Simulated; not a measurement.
The cerium ion Ce2+, configuration [Xe] 4f2. All-electron calculation, scalar-relativistic Kohn-Sham, PBE, spin-polarised, spherical densities, finite nucleus; open shells are filled with parallel spins first (spin-orbit coupling, left out, can overturn this in heavy ions); Fermi nuclear charge, rms radius 4.8771 fm. Program: a radial shooting solver on a logarithmic mesh with Libxc functionals.

Normalised radial functions P(r) = r R(r), r in bohr:

```
   r/bohr * 5s up, o 5p down (the largest magnitude, 0.953, reaches the edge; | marks zero, & curves that meet)
0.0009891                             o*
 0.001309                             o*
 0.001732                             o *
 0.002291                             o *
 0.003031                             o *
 0.004011                             o  *
 0.005307                             o  *
 0.007022                             |o  *
 0.009291                             |o  *
  0.01229                             |o  *
  0.01627                             | o *
  0.02152                             |  &
  0.02848                             |*  o
  0.03768                           * |    o
  0.04985                        *    |     o
  0.06596                      *      |    o
  0.08727                       *     |  o
   0.1155                            &|
   0.1528                       o     |     *
   0.2022                     o       |         *
   0.2675                        o    |     *
   0.3539                        *    |   o
   0.4683               *             |          o
   0.6196                  *          |          o
   0.8198                            o|    *
    1.085              o              |                     *
    1.435     o                       |                          *
    1.899       o                     |                   *
    2.512               o             |         *
    3.324                       o     |  *
    4.399                           o |*
     5.82                             &
```

5s up: eigenvalue -50.433 eV, 4 radial nodes at r = 0.0302, 0.120, 0.316, 0.756 bohr, <r> = 1.54 bohr, 90 % of the charge inside 2.21 bohr. 5p down: eigenvalue -32.779 eV, 3 radial nodes at r = 0.107, 0.318, 0.811 bohr, <r> = 1.80 bohr, 90 % of the charge inside 2.63 bohr.

Cost: the run behind this took 0.3 s on one thread (processor not recorded).
